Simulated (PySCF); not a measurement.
Al2Br4H4N2, neutral, multiplicity 1. Atoms are numbered in the order given.

```xyz
12

Al     0.0000     0.0000     1.4036
Al     0.0000     0.0000    -1.4036
N      1.3520     0.0000     0.0000
H      1.9624     0.8218     0.0000
H      1.9624    -0.8218     0.0000
Br     0.0000    -1.9868     2.5044
Br     0.0000     1.9868     2.5044
N     -1.3520     0.0000     0.0000
H     -1.9624     0.8218     0.0000
H     -1.9624    -0.8218     0.0000
Br     0.0000    -1.9868    -2.5044
Br     0.0000     1.9868    -2.5044
```
Charge 0, spin multiplicity 1.

The structure is a stationary point at B3LYP-D3(BJ)/def2-SVP. The isomer is the one that the SMILES or the coordinates give; other isomers of the formula were not compared. One conformer was computed; it need not be the lowest.

All values below come from B3LYP-D3(BJ)/def2-SVP (PySCF).

Frequencies are harmonic and unscaled.

**Question.** Give all harmonic wavenumbers and intensities. (The exact figures need the calculation; the answer reports its results.)

**Answer.** 
```tsv
mode	ν (cm⁻¹)	IR (km/mol)	moving atoms (share of kinetic energy)
1	21	1.6	Br 90 %
2	39	0.0	Br 100 %
3	61	0.0	Br 100 %
4	68	0.0	Br 84 %, Al 15 %
5	96	7.8	Br 74 %, Al 16 %, N 9 %
6	123	17.7	Al 44 %, N 30 %, Br 21 %
7	176	0.0	Al 63 %, N 20 %, H 10 %
8	178	0.0	N 62 %, H 33 %
9	187	0.0	Br 93 %
10	207	0.0	N 47 %, H 40 %, Br 12 %
11	299	36.6	Br 47 %, Al 25 %, N 24 %
12	451	107.0	Al 60 %, Br 18 %, H 16 %
13	459	0.0	Al 74 %, Br 19 %
14	466	0.0	Al 64 %, N 26 %
15	494	0.0	N 58 %, Al 32 %, H 11 %
16	550	170.5	Al 43 %, N 36 %, H 20 %
17	560	0.0	H 74 %, N 26 %
18	615	84.0	N 50 %, Al 43 %
19	638	0.0	N 61 %, Al 29 %, H 9 %
20	705	312.1	H 49 %, N 26 %, Al 24 %
21	778	0.0	H 100 %
22	837	0.0	H 92 %, Al 8 %
23	864	0.0	H 79 %, N 20 %
24	887	532.0	H 74 %, N 24 %
25	1540	133.9	H 91 %, N 9 %
26	1550	0.0	H 93 %
27	3485	96.0	H 95 %
28	3485	0.0	H 95 %
29	3555	0.0	H 92 %, N 8 %
30	3555	82.7	H 92 %, N 8 %
```
